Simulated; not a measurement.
InH2(NMe2) (C₂H₈InN), relaxed as a singlet with RKS B3LYP-D4/def2-SVP, starting from the GFN2-xTB geometry. Force threshold 0.02 eV/Å.

In the def2 sets In takes a core potential; there is no spin–orbit coupling.

Start:

```xyz
12

In    0.083   -0.756    1.834
H     0.760    0.236    3.064
H    -0.754   -2.231    2.126
N    -0.169    0.096    0.009
C    -0.610   -0.691   -1.115
C     0.579    1.273   -0.355
H    -1.354   -0.139   -1.703
H    -1.078   -1.609   -0.742
H     0.219   -0.963   -1.787
H     0.961    1.746    0.558
H     1.429    1.042   -1.018
H    -0.067    1.995   -0.872
```

```
        step  energy (eV)  largest force component (eV/Å)  SCF passes
           1   -8866.8279                           0.645          26
           2   -8866.9235                           0.283          29
           3   -8866.9393                           0.116          27
           4   -8866.9427                           0.036          27
5 (rejected)   -8866.9426                           0.110          27
           6   -8866.9430                           0.005          23
```

Force components are those of the run's own axes.

End:

```xyz
12

In   -0.022   -0.732    1.935
H     0.751    0.303    3.078
H    -0.807   -2.259    2.092
N    -0.007   -0.003    0.018
C    -0.587   -0.703   -1.105
C     0.602    1.255   -0.352
H    -1.371   -0.100   -1.612
H    -1.052   -1.650   -0.788
H     0.170   -0.948   -1.882
H     1.023    1.768    0.527
H     1.426    1.121   -1.086
H    -0.128    1.948   -0.824
```

By distances, no bond broke or formed. The bond that changes most is In1–N4, from 2.03 to 2.05 Å (atoms count from 1).

No frequencies were taken in this run, so the end may be a saddle point.

Hardware: 4 threads of Arm Neoverse V2 on a shared host. Wall time 13 s.
